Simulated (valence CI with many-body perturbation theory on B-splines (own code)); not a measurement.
**Th¹⁶⁺: one-electron terms**

Method: valence CI with perturbative core correlation (CI+MBPT): six valence electrons over a frozen Dirac-Fock core [Xe] 4f14, radial functions for each j: 7 s, 7 p, 8 d, 6 f, 4 g, 1 h, with the one-electron correlation potential Σ1, the two-electron term Σ2, the three-electron term Σ3, Breit, model QED; selected CI, second order for the rest, scaled by the run's own slope (own B-spline code, finite nucleus).

No measured spectrum was set against this ion. As an estimate, terms of the open shell hold to 2 to 4 % of their energy, and close levels can change places. Core correlation moves these levels by up to 2600 cm⁻¹, and in measured spectra 5 to 20 % of such shifts remained as error; rates that hang on mixing are uncertain with them. Not all symmetries were solved, so the list stops early. Among the levels kept, up to 670 cm⁻¹ of a level comes from second order outside the variational space, and about a tenth of that is noise between levels of different J, which matters for small intervals. Only levels of the ground parity were solved; by the run's estimate the other parity begins above the list, which can be wrong where configurations are misplaced.

These are the spectroscopic orbitals of the CI (the correlating ones are not listed), shaped by the core and the other valence electrons. h is the expectation value of the core's Dirac-Fock operator, without the valence repulsion; Σ1 is computed up to l = 3 at one energy for each symmetry, that of its lowest orbital but kept below the first core excitation, so for empty shells it is not the orbital's own correlation shift; Breit and QED include the response of the core.

```
Orbital  h (hartree)  Σ1 (cm⁻¹)  Breit (cm⁻¹)  QED (cm⁻¹)  ⟨r⟩ (bohr)
  6s1/2      -14.209     -12384          1485        1347       1.290
  7s1/2      -9.0289      -4468           745         668       2.055
  8s1/2      -6.2691      -2242           419         380       2.995
  6p1/2      -13.184     -10736          2200        83.3       1.359
  7p1/2      -8.4921      -4215          1142        44.2       2.154
  8p1/2      -5.9515      -2193           654        26.0       3.126
  6p3/2      -12.399      -8111          1015         156       1.456
  7p3/2      -8.0894      -3418           551        85.0       2.268
  8p3/2      -5.7151      -1831           374        50.7       3.261
  5d3/2      -18.578     -17365          2025        -391      0.8467
  6d3/2      -10.792      -6153           790        -104       1.593
  7d3/2      -7.2176      -2934           417       -52.5       2.480
  5d5/2      -18.231     -16116           979        -224      0.8670
  6d5/2      -10.643      -6041           437       -49.3       1.618
  7d5/2      -7.1373      -2913           243       -24.1       2.511
  5f5/2      -13.827     -24539         -27.4        -230       1.038
  6f5/2      -8.7081      -6908          43.5       -87.4       1.892
  5f7/2      -13.756     -21950          -366        -185       1.047
  6f7/2      -8.6713      -6455          -106       -68.6       1.902
  5g7/2      -9.9344                     -171       -52.6       1.390
  5g9/2      -9.9359                     -213       -48.7       1.389
```

Among the shells of the start configuration 5d6, Σ1 is largest in size for 5d3/2, where it is 0.43 % of h.

Lowest root of each symmetry, sizes in configuration state functions:

```tsv
J	Parity	Roots	Reference	Variational	Second order	Change by selected CI (cm⁻¹)	Change by second order (cm⁻¹)
0	even	6	9	45616	2422278	-29284	-62
2	even	9	25	36654	10085796	-26549	-472
3	even	7	23	35450	11880174	-24261	-484
4	even	8	19	34761	14272425	-24613	-629
```

The calculation behind this took 38 min of wall time on one thread of Intel Xeon at 2.3 GHz. The host was shared with other jobs, which can slow a run.
